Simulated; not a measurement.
Results of a calculation; reference values are marked as such.
Problem. Lr4+, 99 electrons, occupied as [Xe] 4f14 5d10 5f13 6s1 6p6 6d1 (not the ground configuration). Code: a radial shooting solver on a logarithmic mesh with Libxc functionals. Model: Dirac Kohn-Sham, PBE, spin-unpolarised, spherical densities, finite nucleus; open shells are shared between the two j in proportion to 2j + 1; Fermi nuclear charge, rms radius 5.95 fm (estimated from 0.836 A^(1/3) + 0.57 fm). Some entries of the table are withheld. Estimate them.

orbital,occ.,eigenvalue (hartree),<r> (bohr)
1s1/2,2,-5633.723,0.01143
2s1/2,2,-1102.039,0.04704
2p1/2,2,-1069.057,0.03733
2p3/2,4,-818.0546,0.04918
3s1/2,2,-289.1253,0.1234
3p1/2,2,-273.5271,0.1149
3p3/2,4,-214.0151,0.1361
3d3/2,4,-189.5219,(1)
3d5/2,6,-178.3677,(2)
4s1/2,2,-79.59782,0.2656
4p1/2,2,-72.22301,0.2620
4p3/2,4,-55.85428,0.3018
4d3/2,4,-44.25815,0.2947
4d5/2,6,-41.40584,0.3058
4f5/2,6,(3),(4)
4f7/2,8,(5),(6)
5s1/2,2,-19.99339,0.5359
5p1/2,2,-16.87765,0.5498
5p3/2,4,-12.52592,0.6322
5d3/2,4,-7.96803,0.6848
5d5/2,6,-7.32811,0.7121
6s1/2,1,-4.27516,1.153
6p1/2,2,-3.28882,1.259
6p3/2,4,-2.53045,1.489
5f5/2,5.57143,-2.22815,(7)
5f7/2,7.42857,-2.12325,(8)
6d3/2,0.4,-1.42103,(9)
6d5/2,0.6,-1.35642,(10)
7s1/2,0,-1.34883,2.587
7p1/2,0,-1.09624,2.918
7p3/2,0,-0.95257,3.306

Solution. 
(1) 3d3/2 <r> (bohr): 0.1165
(2) 3d5/2 <r> (bohr): 0.1225
(3) 4f5/2 eigenvalue (hartree): -26.12748
(4) 4f5/2 <r> (bohr): 0.2872
(5) 4f7/2 eigenvalue (hartree): -25.32129
(6) 4f7/2 <r> (bohr): 0.2925
(7) 5f5/2 <r> (bohr): 0.9288
(8) 5f7/2 <r> (bohr): 0.9536
(9) 6d3/2 <r> (bohr): 1.951
(10) 6d5/2 <r> (bohr): 2.036

Time and hardware: the calculation behind this took 0.24 s of wall time on one thread (processor not recorded).
